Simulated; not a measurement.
Values are calculated unless marked as measured or tabulated.
Bk4+, configuration [Rn] 5f7 (the NIST ground configuration).

Level of theory: non-relativistic Kohn-Sham, LDA (Slater exchange, Perdew-Wang correlation), spin-polarised, spherical densities, point nucleus; open shells are filled with parallel spins first (spin-orbit coupling, left out, can overturn this in heavy ions); relativity is left out, which matters for an element this heavy (a radial shooting solver on a logarithmic mesh with Libxc functionals).

Energy parts (eV):
part                       energy
total                  -791597.45
kinetic                 791393.04
electron-nucleus      -1874289.43
Hartree                 303892.75
exchange-correlation    -12593.81

Orbitals (lengths in bohr, moments of r in powers of bohr; r(max) is where P^2 peaks):
| orbital | occ. | eigenvalue (eV) | <1/r> | <r^2> | r(max) |
|---|---|---|---|---|---|
| 1s down | 1 | -112115.2 | 96.40 | 0.0003246 | 0.01035 |
| 1s up | 1 | -112115.2 | 96.40 | 0.0003246 | 0.01035 |
| 2s up | 1 | -19695.08 | 22.91 | 0.004964 | 0.05594 |
| 2s down | 1 | -19694.93 | 22.91 | 0.004964 | 0.05594 |
| 2p up | 3 | -19095.74 | 22.97 | 0.003638 | 0.04324 |
| 2p down | 3 | -19095.65 | 22.97 | 0.003638 | 0.04324 |
| 3s up | 1 | -5083.296 | 9.063 | 0.02967 | 0.1507 |
| 3s down | 1 | -5082.026 | 9.064 | 0.02967 | 0.1507 |
| 3p up | 3 | -4785.664 | 9.035 | 0.02698 | 0.1410 |
| 3p down | 3 | -4784.479 | 9.035 | 0.02698 | 0.1410 |
| 3d up | 5 | -4227.702 | 8.993 | 0.02030 | 0.1096 |
| 3d down | 5 | -4226.786 | 8.994 | 0.02030 | 0.1096 |
| 4s up | 1 | -1349.227 | 4.147 | 0.1310 | 0.3265 |
| 4s down | 1 | -1348.511 | 4.147 | 0.1310 | 0.3265 |
| 4p up | 3 | -1209.198 | 4.075 | 0.1307 | 0.3226 |
| 4p down | 3 | -1208.456 | 4.076 | 0.1306 | 0.3226 |
| 4d up | 5 | -946.8871 | 3.935 | 0.1279 | 0.3091 |
| 4d down | 5 | -946.0678 | 3.935 | 0.1278 | 0.3091 |
| 4f up | 7 | -581.1532 | 3.719 | 0.1164 | 0.2590 |
| 4f down | 7 | -580.0398 | 3.720 | 0.1163 | 0.2591 |
| 5s up | 1 | -330.8381 | 1.965 | 0.5360 | 0.6611 |
| 5s down | 1 | -326.5941 | 1.970 | 0.5340 | 0.6598 |
| 5p up | 3 | -274.5894 | 1.877 | 0.5786 | 0.6782 |
| 5p down | 3 | -270.2173 | 1.883 | 0.5764 | 0.6767 |
| 5d up | 5 | -174.9775 | 1.683 | 0.6999 | 0.7198 |
| 5d down | 5 | -170.3967 | 1.687 | 0.6986 | 0.7178 |
| 6s up | 1 | -79.2173 | 0.8646 | 2.495 | 1.386 |
| 6s down | 1 | -76.4937 | 0.8488 | 2.569 | 1.399 |
| 6p up | 3 | -62.3094 | 0.7816 | 3.017 | 1.499 |
| 6p down | 3 | -60.0941 | 0.7640 | 3.129 | 1.519 |
| 5f up | 7 | -58.0435 | 1.259 | 1.256 | 0.8446 |
| 5f down | 0 | -53.6670 | 1.246 | 1.305 | 0.8436 |

The highest occupied level is 5f up at -58.043 eV. Virial ratio -V/T = 2.00026. Summed over all electrons, <r^2> = 48.23 bohr^2, which gives a Langevin (diamagnetic) susceptibility term of -38.2 x 10^-6 cm^3/mol. The density falls to 0.001 e/bohr^3 at r = 3.32 bohr. Spin moment in Bohr magnetons: 7.

The calculation behind this needed 0.35 s on one thread (processor not recorded).
